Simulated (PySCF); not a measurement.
B(F)3(OH2) (BF3H2O), SMILES FB(F)F.O (of its parts, which are bonded in the computed structure), neutral, multiplicity 1. Geometry: B3LYP-D3(BJ)/def2-SVP.

Calculation: PySCF 2.14.0 with B3LYP-D3(BJ)/def2-SVP.

Harmonic wavenumbers (cm⁻¹): 121, 269, 272, 289, 459, 459, 609, 635, 710, 855, 1344, 1379, 1598, 3753, 3847. Rotational constants (GHz): 5.019, 4.583, 4.497; symmetry number 1.

Q: Work out the zero-point energy and the ideal-gas rigid-rotor harmonic-oscillator thermochemistry at 298.15 K and 1 atm.

A: ZPE = ½ Σ hcν = ½ × 16599 cm⁻¹ = 23.73 kcal/mol. H − E(el) = 28.01 kcal/mol. Entropy in cal/(mol K): translation 39.26, rotation 25.54, vibration 10.64, total 75.44. G − E(el) = 5.52 kcal/mol. Cp = 21.35 cal/(mol K). Modes under 150 cm⁻¹ make the vibrational entropy uncertain.
